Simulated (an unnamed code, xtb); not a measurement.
# C2H10O2Si3: which of two isomers lies lower

Structure a: `C=CO[Si@@H]([SiH3])O[SiH3]`, a singlet. Structure b: `[SiH3]OC[Si@@H]1C[SiH2]O1`, a singlet. Both are isolated molecules in the gas phase, relaxed with B3LYP/def2-SVP, each in the lowest conformer that the search found.

Q: Estimate which is lower in electronic energy at CCSD(T)/def2-SVP + ΔMP2/def2-TZVPP, and by roughly how much.

A: The CCSD(T)/def2-SVP + ΔMP2/def2-TZVPP calculation puts structure b lower, by 0.449 eV.

How the difference moves with the method:

```json
{"level": "B3LYP/def2-SVP", "geometry": "B3LYP/def2-SVP", "E(b) − E(a) (eV)": "−0.142", "departure from the last row (eV)": "+0.306", "job, with rough time for the two": "optimisation, 5.1 min"}
{"level": "HF/def2-SVP", "geometry": "B3LYP/def2-SVP", "E(b) − E(a) (eV)": "−0.081", "departure from the last row (eV)": "+0.368", "job, with rough time for the two": "part of the CCSD(T) run"}
{"level": "MP2/def2-SVP", "geometry": "B3LYP/def2-SVP", "E(b) − E(a) (eV)": "−0.436", "departure from the last row (eV)": "+0.013", "job, with rough time for the two": "part of the CCSD(T) run"}
{"level": "CCSD(T)/def2-SVP", "geometry": "B3LYP/def2-SVP", "E(b) − E(a) (eV)": "−0.251", "departure from the last row (eV)": "+0.198", "job, with rough time for the two": "single point"}
{"level": "CCSD(T)/def2-SVP + ΔMP2/def2-TZVPP", "geometry": "B3LYP/def2-SVP", "E(b) − E(a) (eV)": "−0.449", "departure from the last row (eV)": "", "job, with rough time for the two": "single point, 1.9 min"}
```

As drawn, b has 3 C–Si, 1 C–H in place of 1 C=C, 1 Si–Si, 1 Si–H. Structure a has no ring, b a 4-membered ring.

None of the levels shown reverses the order. The largest departure from CCSD(T)/def2-SVP + ΔMP2/def2-TZVPP is that of HF/def2-SVP, 0.368 eV. Levels run at GFN2-xTB geometries aren't shown. The last row adds to CCSD(T) the change of the MP2 difference between the two basis sets, here −0.198 eV, a large step that makes the value less sure.

With thermal terms from frequencies at re-optimised GFN2-xTB minima (ideal gas, soft modes damped towards free rotors, one conformer each, 298.15 K, 1 atm): the zero-point term adds +0.132 eV; ΔH is −0.366 and ΔG −0.223 eV.

The correlated steps freeze 19 core orbitals. Run with the unnamed code, xtb 6.7.1; the last row on 4 threads of Arm Neoverse V1 on a shared host.

Wall time of the runs with 17 atoms in the input: unnamed code (10 runs), 0.28 s to 2.5 min each. They ran on 4 threads of Arm Neoverse V1. The machines were shared, so the times are rough. The unnamed code was a development build.
